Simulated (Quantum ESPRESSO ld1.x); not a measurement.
Values are calculated unless marked as measured or tabulated.
All-electron atom: Np III in [Rn] 5f3 7s2 (not the ground configuration).

Level of theory: Dirac Kohn-Sham, PBEsol, spin-unpolarised, spherical densities, point nucleus; open shells fill j = l - 1/2 first (ld1.x of Quantum ESPRESSO 7.5).

Energy parts (eV):
total: -785636
kinetic: 970112
electron-nucleus: -2033190
Hartree: 290517
exchange-correlation: -13075

Orbitals (lengths in bohr, moments of r in powers of bohr):
| orbital | occ. | eigenvalue (eV) | <r^2> | <r^4> | <1/r> |
|---|---|---|---|---|---|
| 1s1/2 | 2 | -118922 | 0.0002535 | 1.845e-07 | 125.5 |
| 2s1/2 | 2 | -22318.7 | 0.003730 | 0.00002491 | 31.78 |
| 2p1/2 | 2 | -21524.4 | 0.002566 | 0.00001422 | 31.65 |
| 2p3/2 | 4 | -17484.4 | 0.003730 | 0.00002736 | 23.07 |
| 3s1/2 | 2 | -5670.46 | 0.02414 | 0.0008862 | 11.54 |
| 3p1/2 | 2 | -5310.56 | 0.02168 | 0.0007510 | 11.43 |
| 3p3/2 | 4 | -4377.03 | 0.02779 | 0.001209 | 9.156 |
| 3d3/2 | 4 | -3811.61 | 0.02082 | 0.0007631 | 9.061 |
| 3d5/2 | 6 | -3623.43 | 0.02244 | 0.0008740 | 8.609 |
| 4s1/2 | 2 | -1470.68 | 0.1117 | 0.01790 | 4.945 |
| 4p1/2 | 2 | -1308.30 | 0.1114 | 0.01820 | 4.829 |
| 4p3/2 | 4 | -1063.46 | 0.1387 | 0.02805 | 4.048 |
| 4d3/2 | 4 | -806.233 | 0.1377 | 0.02925 | 3.870 |
| 4d5/2 | 6 | -761.382 | 0.1464 | 0.03294 | 3.711 |
| 4f5/2 | 6 | -423.087 | 0.1392 | 0.03449 | 3.449 |
| 4f7/2 | 8 | -411.286 | 0.1434 | 0.03653 | 3.389 |
| 5s1/2 | 2 | -345.874 | 0.4767 | 0.3184 | 2.203 |
| 5p1/2 | 2 | -282.328 | 0.5169 | 0.3810 | 2.089 |
| 5p3/2 | 4 | -223.376 | 0.6438 | 0.5915 | 1.799 |
| 5d3/2 | 4 | -130.522 | 0.8093 | 0.9852 | 1.579 |
| 5d5/2 | 6 | -121.721 | 0.8629 | 1.122 | 1.520 |
| 6s1/2 | 2 | -69.4452 | 2.242 | 7.137 | 0.9433 |
| 6p1/2 | 2 | -50.4506 | 2.759 | 11.09 | 0.8428 |
| 6p3/2 | 4 | -40.0549 | 3.561 | 18.55 | 0.7254 |
| 5f5/2 | 3 | -24.6392 | 1.999 | 7.839 | 1.022 |
| 5f7/2 | 0 | -23.5650 | 2.095 | 8.671 | 0.9989 |
| 7s1/2 | 2 | -17.5526 | 11.91 | 199.6 | 0.3877 |

The highest occupied level is 7s1/2 at -17.553 eV. The configuration is held as typed, so some empty levels lie below it. Summed over all electrons, <r^2> = 71.91 bohr^2, which gives a Langevin (diamagnetic) susceptibility term of -57 x 10^-6 cm^3/mol.

Cost: the run behind this took 1.8 s of wall time on one thread (processor not recorded).
